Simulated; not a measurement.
A set of 12 reactions (group exchange), with CCSD(T)/CBS values in kJ/mol:

```tsv
reaction	ΔE
`F[CH]([GaH2])[SiH2]Cl` + `NC1CO1` → `[GaH2][CH]1CO1` + `NC(F)[SiH2]Cl`	1.4
`[CH3][Ga]([CH3])[O][SiH3]` + `[NH2][AlH][CH2][SiH3]` → `[NH2][Al]([SiH3])[CH2][SiH3]` + `[CH3][Ga]([CH3])[OH]`	95.5
`[BH2][GeH2][CH3]` + `NCSCO` → `BSCO` + `[CH3][GeH2][CH2]N`	-123.3
`[NH2][AlH][AlH2]` + `C=CSC` → `C=[C]([AlH2])SC` + `[NH2][AlH2]`	-13.9
`C[S][MgH]` + `O=CO[SiH3]` → `[MgH][O][SiH3]` + `CSC=O`	-45.1
`F[CH]([GaH2])[SiH2]Cl` + `N=C(N)O` → `N=[C](O)[GaH2]` + `NC(F)[SiH2]Cl`	11.1
`[NH2][SbH2]` + `CCCC#N` → `CC[CH2][SbH2]` + `N#CN`	42.9
`BOC` + `CC(C)N` → `BCC(C)N` + CH₃OH	152.4
`[CH3][GeH2][CH2]Br` + CH₃SH → `[CH3][GeH2][CH2]S` + `CBr`	-0.8
`F[C](=[Se])[InH2]` + `CON` → `C[O][InH2]` + `NC(F)=[Se]`	-267.8
`[CH3][AlH][SiH2]F` + CH₄ → `[CH3][AlH][SiH2]C` + H–F	127.6
`C=C(O)F` + `O[SiH3]` → `C=C(O)[SiH2]O` + H–F	-65.0
```

Isolated molecules relaxed with PBE0-D4/def2-TZVP; ΔE leaves out vibrations. CCSD(T)/CBS is the MP2 limit (def2-TZVPP, def2-QZVPP) plus CCSD(T) − MP2 in def2-TZVPP, frozen cores. This one scheme is used for every species. Functionals use def2-TZVPP. B3LYP here is the variant with VWN-RPA as its local correlation; programs differ in this. def2 core potentials past Kr. For Br, Ga, Ge, In, Mg, Sb, Se outer-core shells are correlated without core-valence functions, which leaves a few kJ/mol of doubt a bond. Scalar relativity is left out up to krypton. Each species was taken in one conformer, which may not be the lowest.

Task: Give the mean, mean absolute and largest difference (level minus CCSD(T)/CBS, kJ/mol) for: PBE-D4, r2SCAN-D4, PBE0-D4, B3LYP-D4, ωB97X-V, ωB97M-V, r2SCAN, B3LYP, SCS-MP2/def2-TZVPP, CCSD/def2-TZVPP, CCSD(T)/def2-TZVPP, HF/def2-QZVPP, MP2/CBS(def2), CCSD/CBS(def2). (Best estimate.)

Result: the program gave:
```
             level  mean  mean absolute  largest
            PBE-D4  -1.4            7.1    -26.3
         r2SCAN-D4   0.5            5.4     21.4
           PBE0-D4  -0.2            7.6    -16.3
          B3LYP-D4   1.4            4.6     15.6
           ωB97X-V   2.7            4.6     21.3
           ωB97M-V   1.2            5.0     16.8
            r2SCAN   1.0            5.6     23.3
             B3LYP   4.1            6.0     26.1
SCS-MP2/def2-TZVPP   1.0            4.7     13.4
   CCSD/def2-TZVPP   2.3            3.1      9.8
CCSD(T)/def2-TZVPP   1.0            2.8      6.9
     HF/def2-QZVPP  10.9           16.0     33.1
     MP2/CBS(def2)  -3.6            5.5    -17.3
    CCSD/CBS(def2)   1.4            2.5     -6.4
```

The largest T1 diagnostic in the set is 0.018, for `F[C](=[Se])[InH2]` (customary mark 0.02).

CCSD(T)/CBS is a level of theory with its own doubt, and the functionals carry their triple-zeta basis error, so these figures describe this set and don't rank the functionals.

Wall times of runs on species here (2 to 15 atoms): PBE-D4/def2-TZVPP single point (45 runs), 0.2 to 4.9 s each on 2 to 4 threads, plus one NVIDIA H100 GPU for 2 of the runs; wB97X-V/def2-TZVPP single point (45 runs), 0.4 to 15 s each on 2 to 4 threads, plus one NVIDIA H100 GPU for 2 of the runs; CCSD(T)/def2-QZVPP single point (8 runs), 0.75 to 87 s each on 2 to 4 threads, plus one NVIDIA H100 GPU for 2 of the runs; PBE0-D4/def2-TZVP vibrational analysis (36 runs), 1.2 s to 3.4 min each on 2 to 4 threads, plus one NVIDIA H100 GPU for one of the runs. They ran on various AMD EPYC, Arm Neoverse and Intel Xeon processors (where recorded). Some hosts and some GPUs were shared with other jobs. The program was a development build.
